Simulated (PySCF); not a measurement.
Someone meant to run CCSD/STO-3G in PySCF on dimethoxyethane (C₄H₁₀O₂), singlet, at a GFN2-xTB geometry.

Input for PySCF:
```python
from pyscf import gto, scf, cc

mol = gto.M(
    atom='''
C     2.72391810    0.61849359   -0.04828470
O     1.46799295    0.22528122    0.43744296
C     0.73171646   -0.53298279   -0.49139705
C    -0.66329302   -0.78508739    0.06805032
O    -1.49517989    0.29843247   -0.26923304
C    -2.76725385    0.21630168    0.31640991
H     3.34489932   -0.25195343   -0.29834656
H     3.20104761    1.18758433    0.74676361
H     2.62728334    1.24803258   -0.94164979
H     1.24064897   -1.49173030   -0.68129414
H     0.63663919    0.00913888   -1.44304535
H    -1.07400645   -1.71837604   -0.34974959
H    -0.59087972   -0.89062330    1.15992421
H    -3.29594577   -0.69105971   -0.00453680
H    -2.70325538    0.21544940    1.41170086
H    -3.31946172    1.09347742   -0.01411672
''',
    basis='sto-3g',
    verbose=3,
)

mf = scf.RHF(mol)
mf.kernel()

mycc = cc.CCSD(mf, frozen=12)
mycc.kernel()
print('E(CCSD) = %.10f' % mycc.e_tot)
mf.analyze()
```

What the program printed (banner, timings and long lists left out):

```
converged SCF energy = -303.12148452249
E(CCSD) = -303.3296410737504  E_corr = -0.2081565512607369
E(CCSD) = -303.3296410738
**** MO energy ****
MO #1   energy= -20.2606757485468  occ= 2
MO #2   energy= -20.2606620488148  occ= 2
MO #3   energy= -11.0955696106713  occ= 2
MO #4   energy= -11.0952774131159  occ= 2
MO #5   energy= -11.088651277281   occ= 2
MO #6   energy= -11.0886505718747  occ= 2
MO #7   energy= -1.31650910253039  occ= 2
MO #8   energy= -1.29966324856742  occ= 2
MO #9   energy= -0.977583410969116 occ= 2
MO #10  energy= -0.88666083975699  occ= 2
MO #11  energy= -0.845821287244518 occ= 2
MO #12  energy= -0.781290417245278 occ= 2
MO #13  energy= -0.629036879483233 occ= 2
MO #14  energy= -0.627796855631228 occ= 2
MO #15  energy= -0.599731050783191 occ= 2
MO #16  energy= -0.576577993805333 occ= 2
MO #17  energy= -0.57225462658093  occ= 2
MO #18  energy= -0.546494176789169 occ= 2
MO #19  energy= -0.505143121372152 occ= 2
MO #20  energy= -0.498079447075903 occ= 2
MO #21  energy= -0.454804753996736 occ= 2
MO #22  energy= -0.390633739736342 occ= 2
MO #23  energy= -0.377508380107384 occ= 2
MO #24  energy= -0.332277950753799 occ= 2
MO #25  energy= -0.327854816898697 occ= 2
MO #26  energy= 0.547043843411035  occ= 0
MO #27  energy= 0.552175652249609  occ= 0
MO #28  energy= 0.647973643102284  occ= 0
MO #29  energy= 0.663407048807434  occ= 0
MO #30  energy= 0.670967980092561  occ= 0
MO #31  energy= 0.688913613499921  occ= 0
MO #32  energy= 0.698990454272937  occ= 0
MO #33  energy= 0.70040614700703   occ= 0
 ** Mulliken atomic charges  **
charge of    0C =     -0.00213
charge of    1O =     -0.18645
charge of    2C =      0.04523
charge of    3C =      0.04523
charge of    4O =     -0.18645
charge of    5C =     -0.00213
charge of    6H =      0.02411
charge of    7H =      0.04192
charge of    8H =      0.02674
charge of    9H =      0.02053
charge of   10H =      0.03007
charge of   11H =      0.02053
charge of   12H =      0.03007
charge of   13H =      0.02411
charge of   14H =      0.02674
charge of   15H =      0.04192
Dipole moment(X, Y, Z, Debye):  0.06114, -1.17771, -0.37826
```

Task: What went wrong, and how is it mended?

Result: `frozen` counts orbitals, but it was given the number of core electrons (12), so valence orbitals were frozen along with the C and O 1s cores. The run ends without an error, but with the wrong result: -303.32964 Eh against -303.48332 Eh for the correct input (96.4 kcal/mol). Mend: give the number of core orbitals, or none as in the mended run.
```diff
-mycc = cc.CCSD(mf, frozen=12)
+mycc = cc.CCSD(mf)
 mycc.kernel()
```
